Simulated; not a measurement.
Results of a calculation; reference values are marked as such.
Correlation energies from several functionals, in hartree. Species: Rf3+ [Rn] 5f14 7s1; C2+ [He] 2s2; Sr [Kr] 5s2. Level of theory: non-relativistic Kohn-Sham, PBE, spin-polarised, spherical densities, point nucleus (a radial shooting solver on a logarithmic mesh with Libxc functionals). Every spin shell is full or empty, so the densities are truly spherical. Functionals are evaluated on that one density, not self-consistently.

functional     Rf3+        C2+       Sr
PW92        -11.073   -0.27400  -3.4411
VWN5        -11.116   -0.27516  -3.4562
PZ          -11.088   -0.27374  -3.4395
Wigner      -5.4874   -0.19954  -1.9973
PBE         -6.6661  -0.095957  -1.8487
LYP         -5.6730   -0.11461  -1.8350
P86         -7.4560   -0.10780  -2.1122
PW91        -7.1318   -0.10874  -2.0057
AM05        -10.497   -0.24033  -3.1806
OP (B88)    -5.5972   -0.12166  -1.7662
TPSS        -6.6610  -0.097704  -1.8531
Tao-Mo      -6.5494  -0.074511  -1.7687

Time and hardware: 3 timed runs behind this needed 0.2 to 0.74 s of wall time each, on one thread (processor not recorded).
